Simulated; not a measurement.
Values are calculated unless marked as measured or tabulated.
Q: Ionisation of the dubnium ion Db3+, [Rn] 5f14 6d2, to Db4+, [Rn] 5f14 6d1, under several functionals. Scalar-relativistic Kohn-Sham, spin-unpolarised, spherical densities, point nucleus; a radial shooting solver on a logarithmic mesh with Libxc functionals. Known Delta-SCF values: PBEsol 32.640 eV; BP86 32.719 eV. What does OLYP give, and what is its highest occupied eigenvalue?

A: 32.494 eV by Delta-SCF; the 6d eigenvalue is -27.154 eV. NIST: 33 eV (theoretical).

Beside tabulated values, note that spin-unpolarised runs miss the spin-polarisation part of the exchange energy of open shells, and scalar-relativistic runs lack spin-orbit coupling.

Run times: 18 timed runs behind this took 0.27 to 0.29 s of wall time each (median 0.28 s), on one thread (processor not recorded).
